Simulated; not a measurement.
Values are calculated unless marked as measured or tabulated.
The francium ion Fr3+, configuration [Xe] 4f14 5d10 6s1 6p4 7p1 (not the ground configuration). Level of theory: scalar-relativistic Kohn-Sham, PBE, spin-polarised, spherical densities, finite nucleus; open shells are filled with parallel spins first (spin-orbit coupling, left out, can overturn this in heavy ions); Fermi nuclear charge, rms radius 5.6951 fm (a radial shooting solver on a logarithmic mesh with Libxc functionals).

Local quantities along the radius. ELF = 1/(1 + alpha^2) is the electron localisation function; alpha = (tau - tau_W)/tau_unif compares the Pauli kinetic energy density with that of the uniform gas (summed over spins). tau is taken from the large components.

```
   r/bohr * ELF (the largest magnitude, 1, reaches the edge; | marks zero)
0.0005761 |                                                      *
0.0007934 |                                                      *
 0.001093 |                                                      *
 0.001493 |                                                      *
 0.002056 |                                                      *
 0.002831 |                                                      *
 0.003898 |                                                      *
 0.005326 |                                                      *
 0.007334 |                                                     *
   0.0101 |                                                *
  0.01391 |                                  *
  0.01915 |                   *
  0.02617 |                      *
  0.03604 |                                    *
  0.04963 |                                       *
  0.06834 |                       *
  0.09337 |                      *
   0.1286 |                                     *
   0.1771 |                           *
   0.2439 |                  *
   0.3358 |                                      *
   0.4588 |                            *
   0.6318 |                  *
   0.8701 |                                    *
    1.198 |                        *
    1.637 |                      *
    2.254 |                              *
    3.104 |  *
    4.275 |               *
    5.887 |               *
    8.043 |*
```

On this mesh the ELF has minima near r = 0.022, 0.080, 0.21, 0.54, 1.4, 3.1 bohr, which separate the shells, and maxima near 0.042 (0.74), 0.13 (0.70), 0.34 (0.71), 0.87 (0.68), 2.3 (0.56), 5.0 (0.41).

The calculation behind this took 0.43 s of wall time on one thread of Arm Neoverse N1. The host was shared with other jobs.
